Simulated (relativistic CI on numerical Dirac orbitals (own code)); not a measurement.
**Level scheme of Cn LXII**

Method of calculation: Dirac-Coulomb-Breit CI, KLI orbitals optimised for each configuration, model QED (radiative potential, 1s self-energy scaled to tabulated hydrogen-like ionisation energies up to Z = 110 and extrapolated), unscaled Slater integrals (own radial code, finite nucleus).

Configuration list (outside the closed core [Ar] 3d10 4p6 4d10): 4s2 4f5, 4s2 4f4 5s, 4s2 4f3 5s2, 4s2 4f4 5p, 4s 4f6, 4s2 4f3 5s 5p, 4s2 4f3 5p2, 4s2 4f4 6s. Levels of other configurations are missing.

The lowest level is 4s2 4f5 4G°_5/2, with 34 % of that term; Hund's rules for 4s2 4f5 give 6H° with J = 5/2, of which the calculation keeps J, while another term leads.

| No. | Configuration | Term | J | E (cm⁻¹) | % | Next component (%) | Landé g |
| --- | --- | --- | --- | --- | --- | --- | --- |
| 1 | 4s2 4f5 | 4G° | 5/2 | 0 | 34 | 23 2F° | 0.782 |
| 2 | 4s2 4f5 | 4G° | 7/2 | 301589 | 40 | 35 6H° | 0.987 |
| 3 | 4s2 4f5 | 6H° | 5/2 | 316935 | 30 | 15 4D° | 0.907 |
| 4 | 4s2 4f5 | 4F° | 3/2 | 325832 | 39 | 27 6F° | 0.825 |
| 5 | 4s2 4f5 | 4D° | 1/2 | 348650 | 37 | 33 2P° | 0.018 |
| 6 | 4s2 4f5 | 2L° | 15/2 | 349163 | 30 | 23 2K° | 0.983 |
| 7 | 4s2 4f5 | 2H° | 9/2 | 366125 | 25 | 17 4I° | 0.997 |
| 8 | 4s2 4f5 | 2I° | 11/2 | 379443 | 22 | 19 4I° | 0.989 |
| 9 | 4s2 4f5 | 2K° | 13/2 | 386472 | 24 | 21 4L° | 0.980 |
| 10 | 4s2 4f5 | 2G° | 7/2 | 412018 | 22 | 14 4F° | 1.033 |
| 11 | 4s2 4f5 | 2H° | 9/2 | 440123 | 20 | 17 2G° | 1.038 |
| 12 | 4s2 4f5 | 2D° | 5/2 | 459691 | 20 | 19 2F° | 1.190 |
| 13 | 4s2 4f5 | 2H° | 11/2 | 474597 | 25 | 20 2I° | 1.061 |
| 14 | 4s2 4f5 | 4P° | 3/2 | 483900 | 25 | 22 2P° | 1.432 |
| 15 | 4s2 4f5 | 4D° | 7/2 | 602831 | 26 | 24 2F° | 1.201 |
| 16 | 4s2 4f5 | 6H° | 9/2 | 637268 | 42 | 22 4G° | 1.051 |
| 17 | 4s2 4f5 | 6F° | 5/2 | 653061 | 35 | 25 2F° | 0.922 |
| 18 | 4s2 4f5 | 4M° | 15/2 | 658316 | 36 | 32 4I° | 1.043 |
| 19 | 4s2 4f5 | 6F° | 7/2 | 662588 | 23 | 20 6H° | 1.078 |
| 20 | 4s2 4f5 | 4F° | 3/2 | 667348 | 44 | 31 6F° | 0.783 |
| 21 | 4s2 4f5 | 6H° | 11/2 | 668195 | 38 | 21 4K° | 1.045 |
| 22 | 4s2 4f5 | 6F° | 1/2 | 670214 | 47 | 46 2P° | 0.159 |
| 23 | 4s2 4f5 | 4M° | 17/2 | 675476 | 51 | 21 2L° | 1.014 |
| 24 | 4s2 4f5 | 4L° | 13/2 | 676059 | 30 | 26 6H° | 1.041 |
| 25 | 4s2 4f5 | 4F° | 5/2 | 694136 | 20 | 18 4P° | 1.169 |
| 26 | 4s2 4f5 | 4G° | 7/2 | 704296 | 37 | 17 4H° | 0.970 |
| 27 | 4s2 4f5 | 4I° | 9/2 | 708280 | 25 | 23 6F° | 1.067 |
| 28 | 4s2 4f5 | 2N° | 21/2 | 710241 | 46 | 36 2O° | 1.020 |
| 29 | 4s2 4f5 | 2N° | 19/2 | 712872 | 39 | 25 4M° | 1.019 |
| 30 | 4s2 4f5 | 4L° | 15/2 | 713304 | 46 | 22 4K° | 1.001 |
| 31 | 4s2 4f5 | 4P° | 3/2 | 720133 | 39 | 22 6P° | 1.601 |
| 32 | 4s2 4f5 | 2M° | 17/2 | 720851 | 53 | 28 2L° | 0.992 |
| 33 | 4s2 4f5 | 4H° | 9/2 | 721638 | 35 | 19 4G° | 1.039 |
| 34 | 4s2 4f5 | 4K° | 13/2 | 725400 | 29 | 25 2K° | 0.996 |
| 35 | 4s2 4f5 | 2H° | 11/2 | 725773 | 25 | 23 4I° | 0.996 |
| 36 | 4s2 4f5 | 2K° | 13/2 | 734421 | 32 | 23 4K° | 1.008 |
| 37 | 4s2 4f5 | 4I° | 9/2 | 747079 | 25 | 20 4F° | 1.036 |
| 38 | 4s2 4f5 | 4G° | 11/2 | 748657 | 25 | 24 6F° | 1.126 |
| 39 | 4s2 4f5 | 4G° | 5/2 | 755676 | 36 | 24 4F° | 0.854 |
| 40 | 4s2 4f5 | 2K° | 15/2 | 762982 | 41 | 24 2L° | 1.057 |
| 41 | 4s2 4f5 | 2F° | 7/2 | 770435 | 26 | 23 4F° | 1.132 |
| 42 | 4s2 4f5 | 2H° | 11/2 | 780177 | 33 | 23 2I° | 0.973 |
| 43 | 4s2 4f5 | 4G° | 5/2 | 780590 | 43 | 18 6P° | 1.045 |
| 44 | 4s2 4f5 | 4H° | 7/2 | 790909 | 35 | 32 2G° | 0.866 |
| 45 | 4s2 4f5 | 2D° | 3/2 | 791696 | 30 | 18 4F° | 1.221 |
| 46 | 4s2 4f5 | 2H° | 11/2 | 798141 | 38 | 24 4H° | 1.055 |
| 47 | 4s2 4f5 | 2G° | 9/2 | 804087 | 29 | 21 2H° | 1.028 |
| 48 | 4s2 4f5 | 2I° | 13/2 | 804865 | 29 | 26 2K° | 1.038 |
| 49 | 4s2 4f5 | 2F° | 7/2 | 805649 | 26 | 24 4G° | 1.107 |
| 50 | 4s2 4f5 | 2D° | 5/2 | 806265 | 36 | 26 4F° | 1.199 |
| 51 | 4s2 4f5 | 4P° | 1/2 | 843706 | 46 | 38 4D° | 1.329 |
| 52 | 4s2 4f5 | 4F° | 3/2 | 851530 | 32 | 27 4D° | 1.034 |
| 53 | 4s2 4f5 | 4I° | 9/2 | 858735 | 24 | 18 2H° | 0.997 |
| 54 | 4s2 4f5 | 6P° | 7/2 | 864392 | 33 | 21 2G° | 1.222 |
| 55 | 4s2 4f5 | 4I° | 13/2 | 865818 | 30 | 21 2I° | 1.082 |
| 56 | 4s2 4f5 | 2L° | 17/2 | 881307 | 42 | 32 4K° | 1.058 |
| 57 | 4s2 4f5 | 2H° | 11/2 | 890636 | 32 | 24 2I° | 1.077 |
| 58 | 4s2 4f5 | 2H° | 9/2 | 902476 | 33 | 25 2G° | 0.991 |
| 59 | 4s2 4f5 | 2K° | 15/2 | 920409 | 36 | 26 4I° | 1.080 |
| 60 | 4s2 4f5 | 2I° | 13/2 | 932918 | 42 | 32 2K° | 1.043 |
| 61 | 4s2 4f5 | 2H° | 11/2 | 934155 | 36 | 23 4H° | 1.096 |
| 62 | 4s2 4f5 | 2F° | 7/2 | 939433 | 39 | 24 4F° | 1.109 |
| 63 | 4s2 4f5 | 4F° | 9/2 | 939827 | 28 | 24 4G° | 1.128 |
| 64 | 4s2 4f5 | 4D° | 5/2 | 940775 | 34 | 19 2F° | 1.156 |
| 65 | 4s2 4f5 | 4F° | 5/2 | 955315 | 33 | 24 2F° | 0.998 |
| 66 | 4s2 4f5 | 2P° | 3/2 | 968586 | 33 | 25 4D° | 1.245 |
| 67 | 4s2 4f5 | 2P° | 1/2 | 992410 | 43 | 41 4D° | 0.666 |
| 68 | 4s2 4f5 | 6H° | 11/2 | 993562 | 34 | 32 4I° | 1.069 |
| 69 | 4s2 4f5 | 6H° | 15/2 | 993672 | 36 | 24 4M° | 1.083 |
| 70 | 4s2 4f5 | 6H° | 13/2 | 1003480 | 40 | 19 2K° | 1.069 |

Energies count from the lowest computed level; ° marks odd parity.

The mean weight of the leading LS term, summed over parents, in these 70 levels is 34 %, and that of the leading jj configuration (from the same eigenvectors) 96 %, so jj coupling describes them better and the LS labels are nominal.

At this charge energies of transitions that change n are usually good to better than 1 %, and those within a shell (Δn = 0) to a few per cent.

LS names give the leading component of a level, which can be under half, so a name can repeat, a term be missing and a line seem to break the LS rules.

Run time: the run behind this took 1.6 s of wall time on one thread (processor not recorded).
